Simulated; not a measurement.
Cost and result for the atomization energy of `C/C=N\[SiH2]C` (14 atoms, 13 bonds).

```xyz
14

C     0.603    1.328   -1.808
C    -0.414    1.474   -0.721
N    -0.521    0.815    0.345
Si    0.387   -0.499    1.017
C    -0.808   -1.866    1.432
H     0.100    1.153   -2.764
H     1.305    0.518   -1.614
H     1.157    2.266   -1.918
H    -1.149    2.273   -0.906
H     1.034    0.034    2.246
H     1.471   -1.049    0.142
H    -0.291   -2.692    1.927
H    -1.280   -2.255    0.526
H    -1.594   -1.499    2.095
```

Total charge 0; spin multiplicity 1. The structure was optimised at the PBE0-D4/def2-TZVP level. It is one conformer, not always the lowest. Program: an electronic-structure code. All runs use 4 threads of an Arm Neoverse V1 on a shared host. Times are those of one run each, without the atoms' runs, and a repeat can differ threefold. Electronic energies, without spin–orbit coupling; frozen cores. CCSD(T)/CBS adds CCSD(T) − MP2 in def2-TZVPP to the MP2 limit, and its time is that of the two runs behind it. T1 = 0.012. B3LYP takes the VWN-RPA correlation (the form of Gaussian; ORCA's B3LYP/G).

CCSD(T)/CBS is a level of theory with its own doubt, some kJ/mol a heavy atom from the limit and from the frozen cores, so smaller differences don't rank the functionals.

| level | functions | wall time | atomization (kJ/mol) | difference from CCSD(T)/CBS | per bond |
| --- | --- | --- | --- | --- | --- |
| revPBE-D4/def2-TZVPP | 292 | 2.6 s | 5261.1 | -17.4 | -1.3 |
| BHLYP-D4/def2-TZVPP | 292 | 3.9 s | 5174.5 | -104.0 | -8.0 |
| r2SCAN-D4/def2-TZVPP (with forces) | 292 | 6 s | 5285.3 | 6.8 | 0.5 |
| B3LYP-D4/def2-TZVPP (with forces) | 292 | 6.5 s | 5303.3 | 24.8 | 1.9 |
| r2SCANh-D4/def2-TZVPP | 292 | 6.5 s | 5260.0 | -18.5 | -1.4 |
| B2PLYP/def2-TZVPP | 292 | 7.5 s | 5237.7 | -40.8 | -3.1 |
| CCSD(T)/def2-SVP | 119 | 9 s | 5004.1 | -274.4 | -21.1 |
| ωB97X-V/def2-TZVPP | 292 | 10 s | 5301.0 | 22.5 | 1.7 |
| B97M-V/def2-TZVPP | 292 | 12 s | 5300.0 | 21.5 | 1.7 |
| ωB97M-V/def2-TZVPP (with forces) | 292 | 15 s | 5300.8 | 22.3 | 1.7 |
| MP2/def2-QZVPP | 568 | 35 s | 5268.2 | -10.3 | -0.8 |
| CCSD(T)/def2-TZVPP | 292 | 5.1 min | 5149.0 | -129.5 | -10.0 |
| CCSD(T)/CBS(def2) | – | 5.7 min | 5278.5 | 0.0 | 0.0 |

From r2SCAN to r2SCAN0 (25 % exact exchange), in def2-TZVPP and without D4, the atomization energy moves by −62.4 kJ/mol: exact exchange takes away binding that semilocal exchange gives to molecules. At CCSD(T), def2-SVP lies −274.4 kJ/mol from the extrapolated value and def2-TZVPP −129.5 kJ/mol: correlation converges slowly with the basis, and small sets miss more of it in the bonded molecule than in its fragments. In def2-TZVPP, CCSD(T) changes the Hartree–Fock value by +1242.3 kJ/mol (the triples alone add +68.5 kJ/mol) and MP2 changes it by +1284.5 kJ/mol; breaking electron pairs costs correlation energy, which Hartree–Fock lacks.
